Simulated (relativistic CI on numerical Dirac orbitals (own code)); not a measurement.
## Calculated levels, Am LXXXIX

Calculated at this level of theory: Dirac-Coulomb-Breit CI, orbitals from a KLI potential per configuration, model QED (radiative potential, 1s self-energy scaled to tabulated hydrogen-like ionisation energies), unscaled Slater integrals (own radial code, finite nucleus).

Configuration list (outside the closed core 1s2): 2s²2p³, 2s2p⁴, 2p⁵, 2s²2p²3s, 2s²2p²3p, 2p⁴3s, 2s²2p²3d, 2p⁴3p, 2p⁴3d, 2s2p³3s, 2s2p³3p, 2s2p³3d, 2s²2p²4s, 2s²2p²4p, 2s²2p²4d, 2s²2p²4f. Levels of other configurations are missing.

The lowest level is 2s²2p³ ²P°3/2, with 49 % of that term; Hund's rules for 2s²2p³ give ⁴S° with J = 3/2, of which the calculation keeps J, while another term leads.

| No. | Configuration | Term | J | E (10³ cm⁻¹) | % | Next component (%) | Landé g |
| --- | --- | --- | --- | --- | --- | --- | --- |
| 1 | 2s²2p³ | ²P° | 3/2 | 0 | 49 | 28 ²D° | 1.278 |
| 2 | 2s²2p³ | ⁴S° | 3/2 | 37371 | 56 | 44 ²D° | 1.412 |
| 3 | 2s²2p³ | ²D° | 5/2 | 37533 | 100 |  | 1.133 |
| 4 | 2s²2p³ | ²P° | 1/2 | 38204 | 100 |  | 0.575 |
| 5 | 2s2p⁴ | ⁴P | 5/2 | 41645 | 68 | 32 ²D | 1.406 |
| 6 | 2s2p⁴ | ²S | 1/2 | 42896 | 66 | 24 ⁴P | 1.928 |
| 7 | 2s2p⁴ | ²P | 3/2 | 42909 | 54 | 34 ²D | 1.145 |
| 8 | 2s²2p³ | ²P° | 3/2 | 75739 | 50 | 28 ²D° | 1.267 |
| 9 | 2s2p⁴ | ⁴P | 3/2 | 79397 | 87 | 9 ²D | 1.571 |
| 10 | 2s2p⁴ | ²D | 5/2 | 79748 | 68 | 32 ⁴P | 1.256 |
| 11 | 2s2p⁴ | ²P | 1/2 | 80617 | 66 | 34 ⁴P | 1.307 |
| 12 | 2s2p⁴ | ²D | 3/2 | 80640 | 57 | 42 ²P | 0.966 |
| 13 | 2p⁵ | ²P° | 3/2 | 85363 | 99 |  | 1.273 |
| 14 | 2s²2p²3s | ⁴P | 1/2 | 115488 | 45 | 33 ²S | 1.968 |
| 15 | 2s²2p²3p | ²P° | 1/2 | 116782 | 48 | 37 ⁴D° | 0.629 |
| 16 | 2s2p⁴ | ⁴P | 1/2 | 118322 | 42 | 34 ²S | 1.880 |
| 17 | 2p⁵ | ²P° | 1/2 | 123137 | 100 |  | 0.575 |
| 18 | 2s²2p²3p | ²P° | 3/2 | 127943 | 36 | 19 ⁴D° | 1.308 |
| 19 | 2s²2p²3d | ²D | 3/2 | 128892 | 44 | 32 ⁴F | 0.773 |
| 20 | 2s²2p²3d | ²D | 5/2 | 131536 | 37 | 18 ⁴D | 1.176 |
| 21 | 2s²2p²3s | ⁴P | 3/2 | 153121 | 88 | 10 ²P | 1.630 |
| 22 | 2s²2p²3s | ²P | 1/2 | 153237 | 67 | 33 ⁴P | 1.272 |
| 23 | 2s²2p²3s | ²D | 5/2 | 153261 | 66 | 34 ⁴P | 1.274 |
| 24 | 2s²2p²3s | ²D | 3/2 | 153350 | 64 | 35 ²P | 0.916 |
| 25 | 2s²2p²3p | ⁴P° | 1/2 | 154382 | 49 | 28 ⁴D° | 1.713 |
| 26 | 2s²2p²3p | ⁴D° | 3/2 | 154424 | 54 | 23 ²D° | 1.097 |
| 27 | 2s²2p²3p | ²F° | 5/2 | 154507 | 51 | 30 ²D° | 1.008 |
| 28 | 2s²2p²3p | ²P° | 3/2 | 155115 | 43 | 25 ²D° | 1.272 |
| 29 | 2s2p³3s | ⁴P° | 5/2 | 156952 | 49 | 24 ⁶S° | 1.548 |
| 30 | 2s2p³3s | ²P° | 3/2 | 157310 | 36 | 23 ⁴S° | 1.379 |
| 31 | 2s2p³3s | ²P° | 1/2 | 158082 | 44 | 29 ⁴D° | 0.815 |
| 32 | 2s2p³3s | ²P° | 3/2 | 158215 | 40 | 22 ⁴S° | 1.350 |
| 33 | 2s2p³3p | ²D | 5/2 | 158340 | 27 | 22 ⁴P | 1.283 |
| 34 | 2s2p³3p | ⁴P | 3/2 | 158359 | 30 | 19 ⁶P | 1.607 |
| 35 | 2s2p³3p | ²P | 1/2 | 159367 | 37 | 29 ⁴P | 1.256 |
| 36 | 2s2p³3p | ²D | 3/2 | 159375 | 36 | 20 ⁴F | 0.945 |
| 37 | 2s²2p²3p | ⁴D° | 5/2 | 165453 | 51 | 35 ⁴P° | 1.390 |
| 38 | 2s²2p²3p | ²P° | 1/2 | 165492 | 37 | 30 ⁴P° | 1.540 |
| 39 | 2s²2p²3p | ²D° | 3/2 | 165530 | 53 | 29 ²P° | 1.073 |
| 40 | 2s²2p²3p | ²F° | 7/2 | 165559 | 66 | 34 ⁴D° | 1.189 |
| 41 | 2s²2p²3p | ⁴S° | 3/2 | 165840 | 35 | 28 ²D° | 1.413 |
| 42 | 2s²2p²3p | ²D° | 5/2 | 165904 | 68 | 15 ²F° | 1.148 |
| 43 | 2s²2p²3p | ²P° | 1/2 | 166193 | 87 | 8 ⁴D° | 0.575 |
| 44 | 2s²2p²3d | ⁴F | 5/2 | 166569 | 50 | 40 ²F | 0.931 |
| 45 | 2s²2p²3d | ⁴F | 3/2 | 166578 | 43 | 26 ²P | 0.911 |
| 46 | 2s²2p²3d | ⁴D | 1/2 | 166670 | 77 | 16 ²P | 0.285 |
| 47 | 2s²2p²3d | ²G | 7/2 | 166700 | 58 | 25 ²F | 0.967 |
| 48 | 2s²2p²3d | ²D | 5/2 | 166851 | 38 | 31 ²F | 1.093 |
| 49 | 2s²2p²3d | ²D | 3/2 | 166900 | 48 | 24 ²P | 1.072 |
| 50 | 2s²2p²3d | ²P | 1/2 | 167016 | 40 | 29 ⁴P | 1.485 |
| 51 | 2s²2p²4s | ⁴P | 1/2 | 167719 | 45 | 32 ²S | 1.977 |
| 52 | 2s²2p²4p | ²P° | 1/2 | 168250 | 47 | 37 ⁴D° | 0.645 |
| 53 | 2s²2p²3d | ⁴D | 7/2 | 169004 | 41 | 31 ⁴F | 1.296 |
| 54 | 2s²2p²3d | ²G | 9/2 | 169183 | 66 | 34 ⁴F | 1.142 |
| 55 | 2s²2p²3d | ²P | 3/2 | 169212 | 42 | 21 ⁴P | 1.326 |
| 56 | 2s²2p²3d | ²F | 5/2 | 169251 | 44 | 17 ⁴D | 1.097 |
| 57 | 2s2p³3p | ⁴D | 7/2 | 169333 | 40 | 19 ⁶P | 1.345 |
| 58 | 2s²2p²3d | ²D | 5/2 | 169368 | 47 | 30 ⁴P | 1.271 |
| 59 | 2s2p³3p | ²P | 3/2 | 169437 | 28 | 24 ⁴P | 1.396 |
| 60 | 2s²2p²3d | ²F | 7/2 | 169474 | 67 | 10 ⁴F | 1.135 |
| 61 | 2s²2p²3d | ²D | 3/2 | 169590 | 54 | 27 ²P | 0.975 |
| 62 | 2s²2p²3d | ²P | 1/2 | 169614 | 54 | 38 ²S | 1.254 |
| 63 | 2s2p³3p | ⁴P | 5/2 | 169663 | 34 | 27 ²D | 1.357 |
| 64 | 2s2p³3p | ²P | 1/2 | 169702 | 41 | 25 ⁴P | 1.332 |
| 65 | 2s2p³3d | ⁴D° | 5/2 | 170402 | 30 | 19 ⁴F° | 1.198 |
| 66 | 2s2p³3p | ²D | 5/2 | 170428 | 34 | 29 ⁴P | 1.244 |
| 67 | 2s2p³3d | ⁴D° | 3/2 | 170475 | 30 | 20 ⁶D° | 1.291 |
| 68 | 2s2p³3d | ²F° | 7/2 | 170485 | 28 | 21 ⁴F° | 1.167 |
| 69 | 2s2p³3d | ⁴P° | 1/2 | 170553 | 47 | 23 ⁶D° | 2.098 |
| 70 | 2s2p³3p | ²P | 3/2 | 170644 | 39 | 22 ²D | 1.212 |

Energies count from the lowest computed level; ° marks odd parity.

The mean weight of the leading LS term, summed over parents, in these 70 levels is 52 %, and that of the leading jj configuration (from the same eigenvectors) 98 %, so the LS labels are nominal.

At this charge energies of transitions that change n are usually good to better than 1 %, and those within a shell (Δn = 0) to a few per cent.

LS names give the leading component of a level, which can be under half, so a name can repeat, a term be missing and a line seem to break the LS rules.

Cost: the run behind this took 1 s (wall time) on one thread (processor not recorded).
